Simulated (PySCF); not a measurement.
Input, command and output of a PySCF 2.14 run on [Cr(CNH)6]3+: CASSCF of the metal shell, NEVPT2 and spin-orbit coupling.

```
{"job": {"kind": "lf", "basis": {"metal": "x2c-TZVPall", "ligand": "x2c-SVPall"}, "nevpt": true, "solvent": "water"}, "charge": 3, "metal": "Cr", "open_shell": "d3"}
Cr     0.000000     0.000000     0.000000
C      2.058978    -0.000000    -0.000000
N      3.208287    -0.000000    -0.000000
H      4.226973    -0.000000    -0.000000
C     -2.058978     0.000000     0.000000
N     -3.208287     0.000000     0.000000
H     -4.226973     0.000000     0.000000
C      0.000000     2.058978    -0.000000
N      0.000000     3.208287     0.000000
H      0.000000     4.226973     0.000000
C     -0.000000    -2.058978     0.000000
N     -0.000000    -3.208287    -0.000000
H     -0.000000    -4.226973    -0.000000
C      0.000000     0.000000     2.058978
N      0.000000     0.000000     3.208287
H      0.000000     0.000000     4.226973
C     -0.000000    -0.000000    -2.058978
N     -0.000000    -0.000000    -3.208287
H     -0.000000    -0.000000    -4.226973
```

```bash
OMP_NUM_THREADS=1 python lf_run.py task.json out
```

```
basis functions 246, electrons 105, active (3e, 5o)
stage 1: DIIS on the effective Fock matrix, level shift 0.30
cycle   1  E = -1603.5289310410  dE = -1.604e+03  max|g| = 1.581e+00
cycle   2  E = -1604.5901240938  dE = -1.061e+00  max|g| = 1.358e+00
cycle   3  E = -1604.6649645962  dE = -7.484e-02  max|g| = 1.341e+00
cycle   4  E = -1606.0428896394  dE = -1.378e+00  max|g| = 2.460e-01
cycle   5  E = -1606.1106316491  dE = -6.774e-02  max|g| = 9.598e-02
cycle   6  E = -1606.1186616406  dE = -8.030e-03  max|g| = 4.274e-02
cycle   7  E = -1606.1233259538  dE = -4.664e-03  max|g| = 1.455e-02
cycle   8  E = -1606.1241204000  dE = -7.944e-04  max|g| = 1.386e-02
cycle   9  E = -1606.1243662892  dE = -2.459e-04  max|g| = 1.020e-02
cycle  10  E = -1606.1244385263  dE = -7.224e-05  max|g| = 3.203e-03
cycle  11  E = -1606.1244458278  dE = -7.302e-06  max|g| = 2.206e-03
cycle  12  E = -1606.1244533262  dE = -7.498e-06  max|g| = 8.543e-04
cycle  13  E = -1606.1244545569  dE = -1.231e-06  max|g| = 2.229e-04
cycle  14  E = -1606.1244546275  dE = -7.058e-08  max|g| = 3.334e-04
cycle  15  E = -1606.1244546358  dE = -8.284e-09  max|g| = 3.538e-04
cycle  16  E = -1606.1244546453  dE = -9.476e-09  max|g| = 3.131e-04
cycle  17  E = -1606.1244546401  dE =  5.119e-09  max|g| = 3.494e-04
cycle  18  E = -1606.1244546355  dE =  4.599e-09  max|g| = 3.382e-04
cycle  19  E = -1606.1244546272  dE =  8.302e-09  max|g| = 3.811e-04
cycle  20  E = -1606.1244546145  dE =  1.272e-08  max|g| = 3.973e-04
cycle  21  E = -1606.1244545812  dE =  3.329e-08  max|g| = 4.343e-04
cycle  22  E = -1606.1244545352  dE =  4.606e-08  max|g| = 4.800e-04
cycle  23  E = -1606.1244544523  dE =  8.286e-08  max|g| = 5.545e-04
cycle  24  E = -1606.1244543365  dE =  1.159e-07  max|g| = 6.424e-04
cycle  25  E = -1606.1244541503  dE =  1.862e-07  max|g| = 6.406e-04
cycle  26  E = -1606.1244538659  dE =  2.844e-07  max|g| = 8.743e-04
cycle  27  E = -1606.1244534321  dE =  4.338e-07  max|g| = 9.245e-04
cycle  28  E = -1606.1244527821  dE =  6.501e-07  max|g| = 1.304e-03
stage 2: quasi-Newton rotations from the point of smallest gradient
cycle  30  E = -1606.1244547500  dE = -1.930e-07  max|g| = 1.028e-04
cycle  31  E = -1606.1244547834  dE = -3.340e-08  max|g| = 5.554e-05
cycle  32  E = -1606.1244547891  dE = -5.778e-09  max|g| = 4.744e-06
converged average energy = -1606.1244547891

 mult deg   label        CASSCF/cm-1   NEVPT2/cm-1
   4   1   4A2g                0.0           0.0
   2   2   2Eg             18211.4       16124.8
   2   3   2T1g            19063.2       16885.3
   2   3   2T2g            27962.5       25039.5
   4   3   4T2g            25070.0       30417.9
   4   3   4T1g            34557.7       38595.5
   2   1   2A1g            39610.8       43267.6
   2   3   2T2g            41831.1       45453.2
   2   3   2T1g            43054.0       46364.4
   2   2   2Eg             45250.0       47737.3
   2   3   2T1g            49036.3       51574.8
   2   3   2T2g            56294.6       55909.1
   2   1   2A2g            58362.6       58056.6
   4   3   4T1g            54676.3       62959.0
   2   2   2Eg             70399.8       69187.3
   2   3   2T1g            66961.7       75387.8
   2   3   2T2g            68733.8       75621.8
   2   3   2T1g            75975.3       81385.7
   2   3   2T2g            94367.1       95301.5
   2   2   2Eg             99179.5      107416.1

spin-orbit levels / cm-1
      0.00  x4  4A2g 1.00
  16117.64  x4  2Eg 1.00
  16859.10  x4  2T1g 1.00
  16930.27  x2  2T1g 1.00
  24998.78  x4  2T2g 1.00
  25137.91  x2  2T2g 1.00
  30326.02  x2  4T2g 1.00
  30386.01  x4  4T2g 1.00
  30480.50  x4  4T2g 1.00
  30483.66  x2  4T2g 1.00
  38581.31  x2  4T1g 1.00
  38582.95  x4  4T1g 1.00
  38622.58  x4  4T1g 1.00
  38632.84  x2  4T1g 1.00
  43282.23  x2  2A1g 1.00
  45416.97  x2  2T2g 1.00
  45473.33  x4  2T2g 1.00
  46235.19  x2  2T1g 1.00
  46437.19  x4  2T1g 1.00
  47749.00  x4  2Eg 1.00
```

The job took 50 s on one thread of Arm Neoverse V1 (shared host), with 246 basis functions and a peak of 0.93 GiB, launched as `OMP_NUM_THREADS=1 python lf_run.py task.json out`.

NEVPT2 lifts 4T2g from 25070 to 30418 cm⁻¹; on the d shell alone it tends to overshoot states that fill the eg-type orbitals. An active orbital has only 0.72 squared overlap with the free ion's shell, so the metal shell alone is a small active space here. NEVPT2 on the d shell alone tends to put d–d bands too high for such charged or covalently bound ions.
